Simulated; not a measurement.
Neutral rutherfordium, 104 electrons, occupied as [Rn] 5f14 6d2 7s2.

Method: scalar-relativistic Kohn-Sham, PBE, spin-polarised, spherical densities, point nucleus; open shells are filled with parallel spins first (spin-orbit coupling, left out, can overturn this in heavy ions); hard spherical wall at 3.5 bohr; computed with a radial shooting solver on a logarithmic mesh with Libxc functionals.

Energy parts (eV):
total: -1048273.95
kinetic: 1322953.16
electron-nucleus: -2738339.27
Hartree: 383281.49
exchange-correlation: -16169.33

Orbitals (lengths in bohr, moments of r in powers of bohr; r(max) is where P^2 peaks):
orbital,occ.,eigenvalue (eV),<r^4>,r(max)
1s up,1,-158303.2,9.732e-08,0.006308
1s down,1,-158303.2,9.732e-08,0.006308
2s up,1,-31096.67,0.00001247,0.03932
2s down,1,-31096.62,0.00001247,0.03932
2p up,3,-24394.88,0.00001338,0.03521
2p down,3,-24394.84,0.00001338,0.03521
3s up,1,-8136.615,0.0004404,0.1126
3s down,1,-8136.608,0.0004404,0.1126
3p up,3,-6328.899,0.0005950,0.1191
3p down,3,-6328.892,0.0005950,0.1191
3d up,5,-5075.118,0.0004699,0.09805
3d down,5,-5075.093,0.0004699,0.09805
4s up,1,-2207.947,0.008409,0.2497
4s down,1,-2207.914,0.008409,0.2497
4p up,3,-1622.067,0.01275,0.2740
4p down,3,-1622.038,0.01275,0.2740
4d up,5,-1144.162,0.01557,0.2764
4d down,5,-1144.126,0.01557,0.2764
4f up,7,-673.5679,0.01513,0.2350
4f down,7,-673.5359,0.01513,0.2350
5s up,1,-513.0927,0.1313,0.5041
5s down,1,-513.0120,0.1314,0.5041
5p up,3,-323.3018,0.2312,0.5696
5p down,3,-323.2394,0.2312,0.5696
5d up,5,-156.3854,0.4332,0.6318
5d down,5,-156.3301,0.4322,0.6319
5f up,7,-4.8377,2.325,0.7427
5f down,7,-4.5580,2.226,0.7421
6s up,1,-65.3352,3.138,1.046
6s down,1,-64.8542,3.081,1.044
6p up,3,-22.1513,8.380,1.295
6p down,3,-21.1518,8.204,1.289
6d up,2,11.2957,20.61,1.837
6d down,0,12.7267,20.53,1.825
6f up,0,40.3248,33.99,2.396
6f down,0,41.6963,34.23,2.400
7s up,1,12.3511,31.40,2.295
7s down,1,13.7407,31.54,2.296
7p up,0,30.7888,36.14,2.530
7p down,0,31.9306,36.40,2.532
7d up,0,59.6845,35.15,2.733
7d down,0,60.6535,35.29,2.735

The highest occupied level is 7s down at 13.741 eV. The configuration is held as typed, so some empty levels lie below it. Summed over all electrons, <r^2> = 62.53 bohr^2, which gives a Langevin (diamagnetic) susceptibility term of -49.5 x 10^-6 cm^3/mol.

Timing: the run behind this took 0.38 s (wall time) on one thread (processor not recorded).
